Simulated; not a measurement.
Geometry optimisation, RKS B3LYP-D4/def2-SVP.

input.yaml

```yaml
crystal:
  periodic: [false, false, false]
  atoms:
    - { symbol: S, position_ang: [-1.5386, -0.4217, 1.4626] }
    - { symbol: C, position_ang: [-0.8142, 0.3273, -0.0385] }
    - { symbol: "N", position_ang: [0.3975, 0.9514, 0.2359] }
    - { symbol: Ge, position_ang: [0.7206, -0.7041, -0.7065] }
    - { symbol: H, position_ang: [-0.3768, -0.685, 2.0927] }
    - { symbol: H, position_ang: [-2.89144, -0.2931, 1.22242] }
    - { symbol: H, position_ang: [0.6163, 1.7123, -0.4464] }
    - { symbol: H, position_ang: [1.3355, -1.7276, 0.2491] }
    - { symbol: H, position_ang: [1.1861, -0.3793, -2.08] }
basis:
  gaussian: { orbitals: def2-SVP }
hamiltonian:
  xc: b3lyp
  dispersion: d4
relax:
  f_tol: 0.02
  max_steps: 50
```

Launched with:

```bash
$ dft run input.yaml --threads 2 --pin off --max-ram 3072MiB --backend cpu --events-out ev --progress --plain --runs-dir out
```

Task: Where does it end, and by what steps?

Result: It did not converge within its limit. After 49 steps the energy has fallen by 5.494 eV; C2 moved furthest, 1.40 Å. Parted: S1–C2 (1.83 → 3.63 Å), N3–Ge4 (1.93 → 3.17 Å).

```csv
step,energy less start (eV),largest force component (eV/Å),accepted
0,0.0000,2.830,yes
2,-1.6474,1.612,yes
4,-2.5001,1.593,yes
6,-2.7448,0.379,yes
8,-2.8015,0.700,yes
10,-3.0194,1.230,yes
12,-3.6578,1.474,yes
14,-4.1280,0.991,yes
16,-4.2276,1.272,yes
18,-4.3208,0.517,yes
20,-4.3736,2.918,no
22,-4.4738,0.527,yes
24,-4.5126,0.506,yes
26,-4.5170,3.204,no
28,-4.5889,1.529,yes
30,-4.7702,3.102,yes
32,-5.1878,2.723,yes
34,-5.3582,2.015,yes
36,-5.4414,1.375,yes
38,-5.4792,0.116,yes
40,-5.4840,0.162,yes
42,-5.4910,0.064,yes
44,-5.4922,0.107,yes
46,-5.4929,0.067,yes
48,-5.4936,0.135,yes
49,-5.4941,0.112,yes
```

```xyz
9
Properties=species:S:1:pos:R:3
S -2.014 0.105 2.088
C 0.489 0.486 -0.517
N 0.444 1.585 -0.121
Ge 0.151 -1.439 -1.041
H -1.103 -0.643 2.754
H -1.930 -0.690 0.989
H 0.218 2.478 0.288
H 1.356 -1.863 -0.098
H 1.024 -1.240 -2.351
```

Time of the run: 51 s on 2 threads of AMD EPYC 9R45 96-Core Processor (Zen 5), with other jobs on the host, peak memory 0.28 GiB.
